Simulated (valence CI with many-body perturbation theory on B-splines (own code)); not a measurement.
Fr⁷³⁺ in brief

Computed by configuration interaction combined with many-body perturbation theory (CI+MBPT): four valence electrons over a frozen Dirac-Fock core [Ne], a basis of 11 s, 11 p, 9 d, 7 f, 5 g, 2 h, 1 i functions for each j, with the one-electron correlation potential Σ1, the two-electron term Σ2, the three-electron term Σ3, Breit, model QED; selected CI, second order for the rest (own B-spline code, finite nucleus).

No measured spectrum was set against this ion. As an estimate, large intervals hold to a few tenths of a per cent, small ones and those within an open d or f shell to about a per cent.

Levels are named by their leading jj configuration (3d3/2^4 stands for four electrons in 3d with j = 3/2), which in mixed levels can hold well under half, so a name can repeat and another be missing.

Rates and lifetimes use the calculated energies. Strong lines usually hold to 10 to 20 %, long lifetimes can be off by a factor of two.

(1) What is the ground level?

(2) Name the longest-lived excited levels whose lifetime is computed, and their main decay.

(3) What is the ionisation energy?

(4) What are the static dipole polarisabilities of the lowest levels?

(5) Where does the other parity begin?

(6) How well does LS coupling describe the low levels?

Answers

(1) (3s^2 3p1/2^2) J=0, composition 68 % 3s2.3p2 3P + 32 % 3s2.3p2 1S.

(2) (3s^2 3p1/2 3p3/2) J=2 at 786.4 eV lives 9.56 ns, mostly by E2 to (3s^2 3p1/2^2) J=0; (3s^2 3p1/2 3p3/2) J=1 at 775.4 eV lives 354 ps, mostly by M1 to (3s^2 3p1/2^2) J=0.

(3) 9895.7 eV; NIST lists 9890 ± 90 eV (theoretical).

(4) (3s^2 3p1/2^2) J=0 0.000867 bohr³, of which the core gives 2.09e-05.

(5) At (3s 3p1/2^2 3p3/2) J=2, 997.4 eV.

(6) Among the lowest 20 levels the leading LS term, summed over configurations, holds 58 % on average. For single configurations the figures are 55 % in LS and 93 % in jj coupling. Terms mix most in the J = 2 level at 1481.4 eV, where the leading one holds 26 %.

Timing: the run behind this took 3.2 min (wall time) on one thread of Arm Neoverse V2. The host was shared, so the time is rough.
